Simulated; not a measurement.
The numbers below are computed, except where a source is named.
The niobium ion Nb4+, configuration [Kr] 4d1 (the NIST ground configuration).

Level of theory: scalar-relativistic Kohn-Sham, PBE, spin-polarised, spherical densities, point nucleus; open shells are filled with parallel spins first (spin-orbit coupling, left out, can overturn this in heavy ions) (a radial shooting solver on a logarithmic mesh with Libxc functionals).

Energy parts (hartree):
total: -3816.59637
kinetic: 3929.91445
electron-nucleus: -9131.72821
Hartree: 1502.53130
exchange-correlation: -117.31391

Orbitals (lengths in bohr, moments of r in powers of bohr; <r^-3> diverges for s and p1/2; r(max) is where P^2 peaks):
| orbital | occ. | eigenvalue (hartree) | r(max) | <r^2> | <r^4> | <r^-3> |
|---|---|---|---|---|---|---|
| 1s up | 1 | -692.9272 | 0.02349 | 0.001757 | 7.987e-06 | - |
| 1s down | 1 | -692.9274 | 0.02349 | 0.001757 | 7.987e-06 | - |
| 2s up | 1 | -98.42597 | 0.1332 | 0.02944 | 0.001493 | - |
| 2s down | 1 | -98.42104 | 0.1332 | 0.02944 | 0.001493 | - |
| 2p up | 3 | -88.06939 | 0.1064 | 0.02318 | 0.001071 | 2346 |
| 2p down | 3 | -88.06576 | 0.1064 | 0.02318 | 0.001071 | 2346 |
| 3s up | 1 | -17.85696 | 0.3955 | 0.2250 | 0.07859 | - |
| 3s down | 1 | -17.85439 | 0.3955 | 0.2249 | 0.07856 | - |
| 3p up | 3 | -14.47194 | 0.3892 | 0.2312 | 0.08758 | 384.3 |
| 3p down | 3 | -14.46904 | 0.3893 | 0.2312 | 0.08751 | 384.2 |
| 3d up | 5 | -8.94227 | 0.3344 | 0.2256 | 0.09961 | 50.59 |
| 3d down | 5 | -8.93768 | 0.3344 | 0.2255 | 0.09940 | 50.58 |
| 4s up | 1 | -3.81564 | 1.026 | 1.460 | 3.168 | - |
| 4s down | 1 | -3.78577 | 1.024 | 1.453 | 3.144 | - |
| 4p up | 3 | -2.90997 | 1.109 | 1.783 | 4.873 | 56.27 |
| 4p down | 3 | -2.87682 | 1.106 | 1.776 | 4.847 | 56.77 |
| 4d up | 1 | -1.61233 | 1.353 | 2.991 | 14.81 | 4.789 |
| 4d down | 0 | -1.57613 | 1.348 | 2.996 | 14.88 | 4.812 |

The highest occupied level is 4d up at -43.874 eV. The density falls to 0.001 e/bohr^3 at r = 3.00 bohr. Spin moment in Bohr magnetons: 1. Summed over all electrons, <r^2> = 20.88 bohr^2, which gives a Langevin (diamagnetic) susceptibility term of -16.5 x 10^-6 cm^3/mol. For comparison, the ionisation energy in NIST's Atomic Spectra Database is 50.573 eV (measured). In exact Kohn-Sham theory the highest level is minus the ionisation energy, but local and semilocal functionals leave it too shallow, through self-interaction and a potential that decays too fast; potentials with the right tail come closer.

Run on one thread of a shared host, so times are rough (Arm Neoverse V2): 0.18 s of CPU time, 0.18 s wall, 14 iterations on 2476 mesh points.
